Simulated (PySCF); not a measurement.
CH4OSi, neutral, multiplicity 1. Atoms are numbered in the order given.

```xyz
7

Si    -0.0259    -1.2092     0.0000
H     -1.5439    -0.8826     0.0000
O      0.5200     0.3394     0.0000
C     -0.1930     1.5703     0.0000
H      0.0889     2.1405     0.8878
H      0.0889     2.1405    -0.8878
H     -1.2733     1.3933     0.0000
```
Charge 0, spin multiplicity 1.

Geometry optimised at r2SCAN-D4/def2-TZVP.

Level of theory: PySCF with PBE0/def2-TZVPD.

Mulliken values depend strongly on the basis, most of all with diffuse functions as here. ESP charges are fitted to the potential on shells at 1.4 to 2.0 van der Waals radii. Atomic charges (e):

```json
[
 {"atom": "Si1", "ESP fit": "0.03", "Mulliken": "0.05", "IAO": "0.53", "meta-Löwdin": "0.46"},
 {"atom": "H2", "ESP fit": "-0.02", "Mulliken": "-0.04", "IAO": "[?]", "meta-Löwdin": "-0.15"},
 {"atom": "O3", "ESP fit": "-0.24", "Mulliken": "-0.20", "IAO": "-0.58", "meta-Löwdin": "-0.54"},
 {"atom": "C4", "ESP fit": "0.19", "Mulliken": "-0.39", "IAO": "[?]", "meta-Löwdin": "-0.13"},
 {"atom": "H5", "ESP fit": "0.02", "Mulliken": "0.17", "IAO": "[?]", "meta-Löwdin": "0.12"},
 {"atom": "H6", "ESP fit": "0.02", "Mulliken": "0.17", "IAO": "[?]", "meta-Löwdin": "0.12"},
 {"atom": "H7", "ESP fit": "0.00", "Mulliken": "0.23", "IAO": "[?]", "meta-Löwdin": "0.11"}
]
```

Q: Fill in the missing entries. (An estimate is asked for; the answer gives what the named calculation found.)

A: 
- H2, IAO: -0.18
- C4, IAO: -0.22
- H5, IAO: 0.16
- H6, IAO: 0.16
- H7, IAO: 0.14
